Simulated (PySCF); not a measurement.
A geometry optimisation on `C=CC1=C[C@@H](F)[C@@H](CC)C1`.

Computed with PBE0-D3(BJ)/def2-SVP geometry optimisation, gas phase (PySCF 2.14.0). Start geometry: GFN2-xTB. A driver script takes a list of jobs; this job's settings line and coordinates (Å) are shown.

Input:
```
{"job": {"xc": "PBE0", "basis": "def2-SVP", "d3": "d3bj", "grid": 1, "kind": "geom"}, "charge": 0, "multiplicity": 1}
C      3.112723    -1.599703    -0.443224
C      2.870306    -0.310319    -0.231262
C      1.553471     0.276108    -0.117772
C      1.297130     1.579895     0.026993
C     -0.172917     1.858724     0.047994
F     -0.559374     2.411038    -1.171502
C     -0.809778     0.471178     0.264162
C     -2.144389     0.301449    -0.457703
C     -2.815620    -1.022228    -0.114114
C      0.279884    -0.525615    -0.171166
H      4.116792    -1.977737    -0.531448
H      2.321150    -2.322858    -0.542312
H      3.693686     0.387154    -0.144338
H      2.020496     2.375439     0.055786
H     -0.481087     2.598193     0.796151
H     -0.972376     0.361408     1.341198
H     -2.803436     1.126069    -0.176169
H     -1.979604     0.365837    -1.534603
H     -2.199089    -1.862494    -0.423522
H     -2.984605    -1.097708     0.958228
H     -3.776264    -1.098985    -0.617578
H      0.318999    -1.397041     0.481613
H      0.109148    -0.870820    -1.193582
```

Output:
```
step   0  E = -449.76783354  max force = 0.014002
step   1  E = -449.77027694  max force = 0.002306
step   2  E = -449.77032072  max force = 0.000424
step   3  E = -449.77032392  max force = 0.000533
step   4  E = -449.77032990  max force = 0.000592
step   5  E = -449.77033366  max force = 0.000369
optimisation converged
```

Energies in Eh; «max force» is the largest Cartesian gradient component in Eh/bohr.

Q: How much energy does the optimisation release, in kJ/mol?

A: E(step 0) − E(last step) = 0.002500 Eh, which is 6.6 kJ/mol.

Q: Give the first gradient maximum in eV/Å.

A: With 1 Eh/bohr = 51.422 eV/Å, 0.720 eV/Å.

In short: final energy -449.77033 Eh after 5 steps; dipole 1.73 D.

Q: Give the final coordinates.

A: 0.064 Å rms from the input after alignment:
```
atom  x, y, z in Å
C1     3.1550   -1.7057   -0.5321
C2     2.8932   -0.4007   -0.3751
C3     1.5617    0.1780   -0.2974
C4     1.2928    1.4933   -0.1798
C5    -0.1782    1.7558   -0.2099
F6    -0.5396    2.2364   -1.4661
C7    -0.7976    0.3761    0.0526
C8    -2.1654    0.1801   -0.5831
C9    -2.7982   -1.1614   -0.2490
C10    0.2897   -0.6255   -0.3716
H11    4.1824   -2.0722   -0.5918
H12    2.3564   -2.4486   -0.6113
H13    3.7262    0.3075   -0.3052
H14    2.0420    2.2876   -0.1476
H15   -0.5192    2.5151    0.5142
H16   -0.9020    0.2977    1.1496
H17   -2.8309    0.9972   -0.2560
H18   -2.0655    0.2952   -1.6744
H19   -2.1794   -2.0005   -0.6046
H20   -2.9271   -1.2853    0.8385
H21   -3.7893   -1.2642   -0.7160
H22    0.3178   -1.5161    0.2755
H23    0.1344   -0.9881   -1.4040
```

Time: 91 s of wall time. Hardware: one thread, x86-64 server, no GPU, on a shared host.
Labels such as C1 count atoms from 1, the log's own numbers from 0.
